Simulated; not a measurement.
Cm V, 92 electrons, occupied as [Rn] 5f6. Method: Dirac Kohn-Sham, PBE, spin-unpolarised, spherical densities, finite nucleus; open shells are shared between the two j in proportion to 2j + 1; Fermi nuclear charge, rms radius 5.8153 fm; computed with a radial shooting solver on a logarithmic mesh with Libxc functionals.

Radial electron density D(r) = 4 pi r^2 rho(r):

```
   r/bohr * D(r) (the largest magnitude, 187, reaches the edge; | marks zero)
 0.001757 |                *
 0.002045 |                  *
 0.002381 |                      *
 0.002772 |                         *
 0.003227 |                             *
 0.003756 |                                 *
 0.004373 |                                    *
 0.005091 |                                       *
 0.005879 |                                          *
 0.006844 |                                           *
 0.007968 |                                            *
 0.009276 |                                            *
   0.0108 |                                          *
  0.01257 |                                        *
  0.01464 |                                       *
  0.01704 |                                      *
  0.01983 |                                       *
  0.02309 |                                          *
  0.02688 |                                              *
  0.03104 |                                                   *
  0.03614 |                                                      *
  0.04207 |                                                      *
  0.04898 |                                                   *
  0.05702 |                                               *
  0.06638 |                                            *
  0.07728 |                                             *
  0.08997 |                                                 *
   0.1047 |                                                     *
   0.1219 |                                                    *
   0.1408 |                                              *
   0.1639 |                                      *
   0.1908 |                                 *
   0.2222 |                                   *
   0.2586 |                                       *
   0.3011 |                                     *
   0.3505 |                              *
   0.4081 |                     *
   0.4751 |               *
    0.553 |             *
   0.6438 |            *
   0.7435 |          *
   0.8656 |        *
    1.008 |      *
    1.173 |    *
    1.366 |   *
     1.59 |  *
    1.851 | *
    2.155 |*
    2.508 *
     2.92 *
    3.373 *
    3.926 *
    4.571 *
    5.321 *
```

D(r) has 4 maxima, at r = 0.00816, 0.0395, 0.111, 0.271 bohr, and minima at 0.0170, 0.0696, 0.195 bohr, inside which lie 2.10, 10.85, 30.22 electrons.

The calculation behind this needed 0.19 s of wall time on one thread of Arm Neoverse V2. The host was shared, so the time is rough.
